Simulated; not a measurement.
Born–Oppenheimer molecular dynamics of C3H8OSSi (14 atoms, charge 0, multiplicity 1). It starts from a relaxed structure.

All numbers below come from RKS B3LYP/STO-3G.

```json
{
 "ensemble": "NVT, Nosé–Hoover chain",
 "time step": "0.5 fs",
 "steps asked": "250",
 "set temperature": "300 K",
 "thermostat": "time constant 50 fs, chain length 1",
 "seed": "950257"
}
```

Frames 1 fs apart, positions in Å, forces in eV/Å.

Velocities at 105 fs (Å/ps):

```
C 0.30 4.12 0.85
C 7.95 1.65 -0.49
O -1.50 -3.62 -3.07
C 0.20 -1.45 -1.90
S 0.51 -1.73 4.23
Si -0.36 5.06 -1.45
H -0.31 12.90 -2.77
H -15.53 4.57 9.76
H 3.05 -32.45 -8.01
H -20.79 -5.33 16.05
H -20.36 -18.67 -8.08
H 17.97 -14.83 -25.65
H -32.17 -36.27 -17.55
H -14.80 10.23 9.15
```

```xyz
14
Properties=species:S:1:pos:R:3:forces:R:3 time_fs=105 energy_less_start_eV=0.515 T=350
C 0.448 -2.698 0.252 0.03 2.74 1.17
C 0.496 -1.629 1.140 -0.70 -1.81 -1.73
O 0.487 -0.240 0.889 0.18 -0.44 1.05
C 0.478 0.108 -0.517 -0.80 -2.19 -2.32
S 0.914 1.810 -0.672 2.19 0.90 -0.36
Si -0.908 2.746 -0.544 -1.52 1.36 0.59
H 0.554 -2.515 -0.819 -0.17 -0.12 -0.10
H 0.202 -3.708 0.556 0.36 -0.33 0.39
H 0.420 -1.739 2.223 -0.06 -0.43 0.52
H 1.281 -0.459 -1.065 -0.24 0.08 0.32
H -0.508 -0.224 -1.042 1.17 0.60 0.93
H -0.683 4.081 -0.028 0.04 -0.06 -0.15
H -1.528 2.855 -1.823 -0.29 0.05 -0.52
H -1.838 2.111 0.339 -0.19 -0.34 0.23
14
Properties=species:S:1:pos:R:3:forces:R:3 time_fs=106 energy_less_start_eV=0.518 T=355
C 0.449 -2.693 0.253 -0.01 2.34 0.87
C 0.504 -1.628 1.139 -0.78 -1.95 -1.62
O 0.485 -0.244 0.887 0.19 -0.26 1.25
C 0.478 0.105 -0.520 -1.76 -2.02 -2.02
S 0.915 1.809 -0.668 2.07 0.87 -0.38
Si -0.909 2.751 -0.545 -2.12 0.46 -0.05
H 0.553 -2.502 -0.822 -0.21 -0.25 0.10
H 0.188 -3.705 0.568 0.46 -0.04 0.22
H 0.422 -1.773 2.218 -0.04 -0.19 0.52
H 1.260 -0.464 -1.048 0.39 -0.26 -0.16
H -0.522 -0.240 -1.045 1.52 0.81 1.07
H -0.665 4.066 -0.055 0.08 0.54 0.03
H -1.561 2.818 -1.843 0.09 0.09 0.10
H -1.854 2.120 0.349 0.11 -0.13 0.06
14
Properties=species:S:1:pos:R:3:forces:R:3 time_fs=107 energy_less_start_eV=0.535 T=353
C 0.449 -2.686 0.255 -0.09 1.69 0.51
C 0.511 -1.628 1.136 -0.87 -1.93 -1.08
O 0.484 -0.248 0.885 0.21 -0.11 1.41
C 0.477 0.102 -0.524 -2.19 -1.64 -1.46
S 0.916 1.808 -0.664 1.91 0.79 -0.40
Si -0.910 2.757 -0.546 -2.64 -0.38 -0.59
H 0.550 -2.493 -0.824 -0.23 -0.35 0.26
H 0.178 -3.702 0.582 0.58 0.30 0.03
H 0.425 -1.810 2.217 0.00 0.09 0.24
H 1.242 -0.472 -1.032 0.97 -0.58 -0.60
H -0.522 -0.248 -1.039 1.41 0.84 0.96
H -0.645 4.057 -0.081 0.12 1.06 0.17
H -1.594 2.783 -1.861 0.44 0.16 0.66
H -1.869 2.127 0.360 0.39 0.07 -0.11
14
Properties=species:S:1:pos:R:3:forces:R:3 time_fs=108 energy_less_start_eV=0.531 T=363
C 0.449 -2.677 0.257 -0.16 0.94 0.12
C 0.517 -1.631 1.133 -0.95 -1.73 -0.31
O 0.483 -0.252 0.883 0.22 0.01 1.52
C 0.473 0.096 -0.530 -1.81 -1.25 -0.84
S 0.918 1.806 -0.660 1.72 0.67 -0.41
Si -0.913 2.762 -0.548 -2.93 -0.94 -0.91
H 0.544 -2.486 -0.824 -0.25 -0.41 0.30
H 0.175 -3.696 0.596 0.67 0.53 -0.13
H 0.427 -1.846 2.219 0.06 0.38 -0.16
H 1.233 -0.485 -1.022 1.19 -0.66 -0.82
H -0.509 -0.248 -1.023 0.84 0.70 0.60
H -0.625 4.057 -0.106 0.11 1.29 0.21
H -1.623 2.748 -1.874 0.70 0.25 1.03
H -1.880 2.136 0.370 0.59 0.22 -0.22
14
Properties=species:S:1:pos:R:3:forces:R:3 time_fs=109 energy_less_start_eV=0.506 T=387
C 0.449 -2.667 0.260 -0.21 0.19 -0.30
C 0.523 -1.634 1.129 -1.01 -1.33 0.49
O 0.482 -0.256 0.883 0.24 0.08 1.55
C 0.469 0.090 -0.536 -0.45 -0.96 -0.24
S 0.921 1.805 -0.656 1.49 0.53 -0.41
Si -0.916 2.767 -0.550 -2.89 -1.06 -0.98
H 0.536 -2.483 -0.821 -0.24 -0.41 0.22
H 0.177 -3.685 0.609 0.69 0.55 -0.21
H 0.430 -1.879 2.219 0.11 0.64 -0.47
H 1.235 -0.505 -1.019 0.92 -0.40 -0.73
H -0.488 -0.242 -1.001 -0.21 0.36 0.00
H -0.603 4.070 -0.129 0.02 1.14 0.14
H -1.646 2.716 -1.877 0.84 0.34 1.18
H -1.885 2.147 0.378 0.69 0.31 -0.25
14
Properties=species:S:1:pos:R:3:forces:R:3 time_fs=110 energy_less_start_eV=0.499 T=399
C 0.449 -2.658 0.262 -0.23 -0.46 -0.73
C 0.528 -1.639 1.126 -1.03 -0.74 1.15
O 0.481 -0.260 0.884 0.26 0.13 1.49
C 0.463 0.083 -0.543 1.49 -0.75 0.33
S 0.924 1.805 -0.652 1.25 0.38 -0.42
Si -0.920 2.772 -0.552 -2.51 -0.79 -0.83
H 0.526 -2.484 -0.815 -0.22 -0.36 0.03
H 0.186 -3.669 0.620 0.64 0.34 -0.21
H 0.435 -1.906 2.215 0.15 0.82 -0.58
H 1.246 -0.528 -1.024 0.31 0.08 -0.44
H -0.469 -0.232 -0.979 -1.50 -0.09 -0.70
H -0.581 4.094 -0.152 -0.14 0.67 -0.02
H -1.661 2.686 -1.869 0.85 0.42 1.11
H -1.884 2.160 0.383 0.66 0.33 -0.18
14
Properties=species:S:1:pos:R:3:forces:R:3 time_fs=111 energy_less_start_eV=0.517 T=397
C 0.449 -2.648 0.264 -0.20 -0.98 -1.16
C 0.532 -1.644 1.123 -1.00 0.00 1.54
O 0.480 -0.264 0.885 0.29 0.16 1.33
C 0.459 0.074 -0.549 3.04 -0.63 0.72
S 0.928 1.804 -0.648 1.00 0.24 -0.43
Si -0.926 2.777 -0.555 -1.82 -0.28 -0.53
H 0.514 -2.488 -0.810 -0.19 -0.27 -0.21
H 0.201 -3.649 0.630 0.54 -0.06 -0.13
H 0.440 -1.926 2.205 0.17 0.88 -0.42
H 1.260 -0.552 -1.032 -0.35 0.54 -0.14
H -0.463 -0.223 -0.964 -2.36 -0.42 -1.17
H -0.559 4.124 -0.174 -0.35 0.06 -0.19
H -1.667 2.660 -1.850 0.72 0.46 0.80
H -1.877 2.177 0.388 0.53 0.29 -0.02
14
Properties=species:S:1:pos:R:3:forces:R:3 time_fs=112 energy_less_start_eV=0.510 T=410
C 0.449 -2.639 0.265 -0.17 -1.39 -1.59
C 0.536 -1.650 1.122 -0.94 0.81 1.64
O 0.479 -0.268 0.888 0.31 0.18 1.09
C 0.458 0.066 -0.555 3.22 -0.68 0.73
S 0.931 1.803 -0.644 0.75 0.14 -0.43
Si -0.932 2.781 -0.558 -0.92 0.28 -0.12
H 0.499 -2.495 -0.806 -0.16 -0.17 -0.41
H 0.222 -3.630 0.638 0.41 -0.53 -0.02
H 0.448 -1.937 2.191 0.16 0.82 -0.01
H 1.270 -0.570 -1.042 -0.81 0.81 0.06
H -0.480 -0.217 -0.959 -2.08 -0.40 -1.11
H -0.541 4.155 -0.199 -0.55 -0.51 -0.33
H -1.668 2.638 -1.824 0.45 0.45 0.30
H -1.865 2.197 0.391 0.32 0.19 0.21
14
Properties=species:S:1:pos:R:3:forces:R:3 time_fs=113 energy_less_start_eV=0.492 T=430
C 0.448 -2.632 0.265 -0.15 -1.79 -1.94
C 0.539 -1.654 1.122 -0.85 1.54 1.48
O 0.479 -0.272 0.891 0.32 0.22 0.78
C 0.458 0.057 -0.561 2.10 -0.75 0.48
S 0.935 1.803 -0.641 0.51 0.05 -0.43
Si -0.938 2.786 -0.561 0.08 0.74 0.34
H 0.483 -2.504 -0.806 -0.14 -0.08 -0.49
H 0.246 -3.616 0.646 0.31 -0.88 0.06
H 0.457 -1.941 2.177 0.15 0.67 0.53
H 1.274 -0.581 -1.052 -0.97 0.85 0.12
H -0.516 -0.215 -0.964 -0.80 -0.12 -0.62
H -0.529 4.182 -0.227 -0.71 -0.92 -0.40
H -1.664 2.620 -1.794 0.07 0.39 -0.36
H -1.849 2.219 0.398 0.07 0.08 0.47
14
Properties=species:S:1:pos:R:3:forces:R:3 time_fs=114 energy_less_start_eV=0.515 T=424
C 0.447 -2.626 0.263 -0.16 -2.24 -2.12
C 0.541 -1.658 1.124 -0.77 2.05 1.18
O 0.478 -0.276 0.894 0.33 0.29 0.43
C 0.461 0.047 -0.566 0.45 -0.57 0.32
S 0.940 1.802 -0.637 0.27 -0.02 -0.44
Si -0.945 2.791 -0.564 1.01 1.01 0.79
H 0.465 -2.513 -0.811 -0.12 -0.01 -0.43
H 0.274 -3.610 0.655 0.27 -0.95 0.03
H 0.467 -1.938 2.168 0.14 0.48 1.00
H 1.268 -0.584 -1.060 -0.83 0.64 0.05
H -0.560 -0.214 -0.976 0.68 0.16 -0.06
H -0.522 4.200 -0.260 -0.78 -1.12 -0.40
H -1.659 2.606 -1.767 -0.33 0.29 -1.02
H -1.833 2.242 0.408 -0.15 -0.02 0.68
14
Properties=species:S:1:pos:R:3:forces:R:3 time_fs=115 energy_less_start_eV=0.556 T=406
C 0.447 -2.621 0.259 -0.19 -2.73 -2.04
C 0.543 -1.660 1.126 -0.73 2.19 0.96
O 0.478 -0.280 0.898 0.32 0.40 0.06
C 0.464 0.036 -0.571 -1.06 -0.04 0.42
S 0.944 1.802 -0.634 0.04 -0.10 -0.45
Si -0.951 2.797 -0.566 1.65 0.98 1.08
H 0.446 -2.523 -0.820 -0.10 0.06 -0.24
H 0.305 -3.612 0.664 0.26 -0.69 -0.12
H 0.479 -1.931 2.169 0.16 0.33 1.17
H 1.254 -0.580 -1.069 -0.42 0.24 -0.16
H -0.598 -0.212 -0.988 1.76 0.31 0.36
H -0.524 4.207 -0.296 -0.78 -1.07 -0.34
H -1.657 2.595 -1.750 -0.64 0.18 -1.47
H -1.818 2.265 0.425 -0.28 -0.06 0.77
14
Properties=species:S:1:pos:R:3:forces:R:3 time_fs=116 energy_less_start_eV=0.553 T=416
C 0.446 -2.618 0.254 -0.19 -3.11 -1.67
C 0.544 -1.660 1.129 -0.71 1.92 0.90
O 0.478 -0.283 0.902 0.30 0.54 -0.31
C 0.466 0.026 -0.576 -2.15 0.72 0.76
S 0.949 1.801 -0.630 -0.18 -0.18 -0.45
Si -0.956 2.803 -0.568 1.85 0.61 1.10
H 0.426 -2.533 -0.832 -0.07 0.11 0.00
H 0.339 -3.621 0.672 0.24 -0.24 -0.34
H 0.493 -1.921 2.180 0.19 0.26 0.92
H 1.236 -0.575 -1.079 0.12 -0.24 -0.42
H -0.620 -0.207 -0.997 2.28 0.33 0.58
H -0.532 4.205 -0.336 -0.68 -0.78 -0.24
H -1.661 2.585 -1.747 -0.73 0.10 -1.51
H -1.805 2.288 0.450 -0.29 -0.03 0.69
```

Of the whole run (125 fs, mean temperature of the second half 322 K): The conserved energy stayed within 0.39 meV per atom of its start (net change 0.24 meV per atom), so the integration is sound. A run of 0.12 ps of so small a system gives no equilibrium averages. Limits of this set-up: minimal basis.

Time of the run: 18 min on 1 thread of Arm Neoverse N1, with other jobs on the host, peak memory 0.11 GiB.
